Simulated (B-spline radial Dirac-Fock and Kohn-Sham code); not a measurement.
Relativistic shifts of the levels of Am⁵⁺

System: americium as Am⁵⁺ in the configuration [Rn] 5f4.

Both columns are ΔSCF binding energies of the configuration average from a B-spline atomic structure program: non-relativistic Hartree-Fock with a point nucleus, and Dirac-Fock with a finite nucleus and the Coulomb interaction alone, averaged over the two j levels with weights 2j+1.

| shell | Hartree-Fock (eV) | Dirac-Fock (eV) | shift (eV) | shift (%) |
| --- | --- | --- | --- | --- |
| 1s | 108069.7 | 125865.0 | +17795.21 | +16.47 |
| 2s | 19062.4 | 24001.2 | +4938.87 | +25.91 |
| 2p | 18438.5 | 20143.9 | +1705.42 | +9.25 |
| 3s | 4962.2 | 6237.9 | +1275.70 | +25.71 |
| 3p | 4655.9 | 5145.2 | +489.31 | +10.51 |
| 3d | 4089.4 | 4056.5 | -32.94 | -0.81 |
| 4s | 1356.9 | 1706.6 | +349.68 | +25.77 |
| 4p | 1212.8 | 1340.2 | +127.38 | +10.50 |
| 4d | 945.4 | 931.1 | -14.32 | -1.51 |
| 4f | 572.5 | 527.1 | -45.35 | -7.92 |
| 5s | 359.9 | 445.7 | +85.73 | +23.82 |
| 5p | 300.4 | 326.4 | +26.03 | +8.67 |
| 5d | 193.9 | 185.9 | -8.01 | -4.13 |
| 5f | 76.54 | 66.67 | -9.87 | -12.89 |
| 6s | 99.83 | 117.8 | +18.01 | +18.04 |
| 6p | 78.93 | 83.13 | +4.19 | +5.31 |

Relativity binds 1s, 2s, 2p, 3s, 3p, 4s, 4p, 5s, 5p, 6s, 6p more strongly, among those listed most of all 2s in relative terms, and 3d, 4d, 4f, 5d, 5f more weakly, because the contracted s and p shells screen the nucleus better.

Values without a named source are computed, but for edge energies of neutral atoms, which are taken from tables.
